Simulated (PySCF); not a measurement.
This PySCF input asks for the NMR shieldings of `InChI=1S/C8H15P/c1-5-7-9(6-2)8(3)4/h6H,2-3,5,7H2,1,4H3`; the geometry comes from GFN2-xTB.

```python
import basis_set_exchange as bse
import numpy as np
from pyscf import gto, dft
from pyscf.prop import nmr

atoms = """
C    -2.505656   -2.094782   -0.431581
C    -1.183000   -2.057627   -0.376186
P    -0.225822   -1.032339    0.783790
C     1.153672   -0.586375   -0.391446
C     2.073402    0.458174    0.230952
C     3.239058    0.803813   -0.687675
C    -1.224592    0.514762    0.729627
C    -1.672155    0.987464    1.885367
C    -1.505999    1.182104   -0.581093
H    -3.034088   -2.769876   -1.086509
H    -3.113351   -1.442271    0.175301
H    -0.586110   -2.742478   -0.968246
H     1.715139   -1.507549   -0.577086
H     0.750776   -0.238020   -1.346417
H     1.501072    1.362505    0.454897
H     2.455546    0.073968    1.179989
H     3.888972    1.541057   -0.221811
H     3.828633   -0.084744   -0.904329
H     2.877088    1.212360   -1.629473
H    -2.275970    1.880445    1.947584
H    -1.445814    0.495444    2.816868
H    -2.311966    1.905623   -0.472430
H    -1.788821    0.447599   -1.333877
H    -0.621750    1.710506   -0.937271
"""
names = dict.fromkeys(["C", "P", "H"], "pcSseg-1")
basis = {el: gto.basis.parse(bse.get_basis(n, elements=[el], fmt="nwchem")) for el, n in names.items()}
mol = gto.M(atom=atoms, basis=basis, charge=0, verbose=0)
mf = dft.RKS(mol, xc="PBE0")
mf.grids.level = 2
mf.grids.alignment = dft.numint.BLKSIZE   # the property module wants whole blocks of grid points
mf.conv_tol = 1e-9
mf.kernel()

calc = nmr.RKS(mf)   # GIAO
C = mf.mo_coeff
Co = C[:, mf.mo_occ > 0]
resp = mf.gen_response(singlet=True, hermi=2)
def vind(x):   # induced exchange potential for any number of trial vectors
    d = np.einsum("pi,xij,qj->xpq", C, 2 * x.reshape(-1, C.shape[1], Co.shape[1]), Co, optimize=True)
    return np.einsum("xpq,pi,qj->xij", resp(d - d.transpose(0, 2, 1)), C, Co, optimize=True).ravel()
mo1, _ = nmr.rhf.solve_mo1(calc, with_cphf=vind)
sigma = calc.kernel(mo1)
for i, s in enumerate(sigma):   # ppm
    w = np.linalg.eigvalsh((s + s.T) / 2)
    print("%2d %-2s iso %8.1f  s11 %8.1f  s22 %8.1f  s33 %8.1f" % (i, mol.atom_pure_symbol(i), w.mean(), *w))
```

Q: What are the results?

A: 
```
 0 C  iso     58.5  s11    -60.7  s22     65.3  s33    170.7
 1 C  iso     37.6  s11    -83.4  s22     42.2  s33    154.1
 2 P  iso    338.2  s11    296.1  s22    345.6  s33    373.0
 3 C  iso    154.2  s11    132.8  s22    152.9  s33    176.8
 4 C  iso    163.2  s11    152.8  s22    163.0  s33    173.6
 5 C  iso    167.8  s11    155.3  s22    160.2  s33    188.0
 6 C  iso     32.6  s11    -80.9  s22     17.1  s33    161.5
 7 C  iso     46.1  s11    -70.8  s22     69.5  s33    139.6
 8 C  iso    167.5  s11    155.1  s22    161.4  s33    186.0
 9 H  iso     25.7  s11     22.3  s22     24.9  s33     29.9
10 H  iso     26.2  s11     22.2  s22     24.7  s33     31.5
11 H  iso     25.3  s11     22.3  s22     24.3  s33     29.2
12 H  iso     30.4  s11     25.8  s22     29.9  s33     35.4
13 H  iso     30.0  s11     26.5  s22     30.9  s33     32.6
14 H  iso     30.6  s11     24.5  s22     32.3  s33     34.8
15 H  iso     30.3  s11     24.9  s22     30.4  s33     35.5
16 H  iso     30.4  s11     25.5  s22     27.4  s33     38.1
17 H  iso     30.7  s11     26.4  s22     28.8  s33     36.9
18 H  iso     30.7  s11     26.3  s22     29.4  s33     36.5
19 H  iso     25.6  s11     21.7  s22     24.8  s33     30.2
20 H  iso     25.6  s11     21.5  s22     24.5  s33     30.8
21 H  iso     29.9  s11     25.9  s22     27.9  s33     35.9
22 H  iso     29.2  s11     24.6  s22     30.1  s33     33.0
23 H  iso     29.9  s11     24.7  s22     30.1  s33     34.8
```

These numbers come from an equivalent density-fitted implementation of the same equations, which agrees with the script to about 0.01 ppm for H and up to a few tenths of a ppm for heavy atoms, so last digits may differ.

Size and cost of the density-fitted run: 235 basis functions, 56 s wall time on 1 thread of an Arm Neoverse V2, shared host; peak memory 1.1 GiB.
